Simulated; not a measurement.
Reactions of CH8OSi2 (`C[SiH2][SiH2]O`).

Calculated with an electronic-structure code (gas phase, PBE0-D4/def2-TZVP geometries, no zero-point term in ΔE). CCSD(T)/CBS adds triple-zeta CCSD(T) − MP2 to the extrapolated MP2 energy (def2 sets, frozen cores). This one scheme is used for every species. Functionals use def2-TZVPP. Open shells (•) are unrestricted, without spin–orbit coupling. For Ge outer-core shells are correlated without core-valence functions, which leaves a few kJ/mol of doubt a bond. Scalar relativity is left out up to krypton. One conformer a species, not always the lowest.

```tsv
reaction	ωB97X-V (kcal/mol)
`C[SiH2][SiH2]O` → `[CH2]` (triplet) + `O[SiH2][SiH3]`	115.4
`C[SiH2][SiH2]O` → `CO[SiH2][SiH3]`	20.1
`C[SiH2][SiH2]O` + `OBOBF` → `O[SiH2]OBF` + `C[SiH2]BO`	5.0
`C[SiH2][SiH2]O` → `[CH3]`• + `O[SiH2][SiH2]`•	91.0
`C[SiH2][SiH2]O` + `CC(O)(F)CF` → `O[SiH2][SiH2]CF` + `CC(C)(O)F`	7.0
`C[SiH2][SiH2]O` + `[GeH3][CH]1N=CO1` → `C[SiH2]C1N=CO1` + `O[SiH2][GeH3]`	-7.6
`C[SiH2][SiH2]O` + `N=CCCl` → `C/N=C\CCl` + `O[SiH2][SiH3]`	16.9
`C[SiH2][SiH2]O` + `CC#C[SiH2]Cl` → `CC#C[SiH2]C` + `O[SiH2][SiH2]Cl`	-0.7
`C[SiH2][SiH2]O` + `O=CO` → `O=CO[SiH2][SiH2]O` + CH₄	-23.9
`C[SiH2][SiH2]O` → `[OH]`• + `C[SiH2][SiH2]`•	121.6
```

(1) Give the CCSD(T)/CBS values in the same order. (An estimate is asked.)

Largest T1 diagnostic: 0.016, for `O=CO`.

## Answers

(1) The program gave: 113.3, 21.8, 4.5, 89.7, 6.9, -7.7, 17.5, -0.7, -24.3, 123.0 kcal/mol.

Wall times of runs on species here (2 to 13 atoms): PBE0-D4/def2-TZVPP single point (25 runs), 0.25 to 7 s each on 2 to 4 threads, plus one NVIDIA H100 GPU for one of the runs; CCSD(T)/def2-TZVPP single point (25 runs), 0.55 s to 25 min each on 2 to 4 threads, plus one NVIDIA H100 GPU for 2 of the runs. They ran on various AMD EPYC and Arm Neoverse processors (where recorded). Some hosts and some GPUs were shared, so the times are rough. The program was a development build.
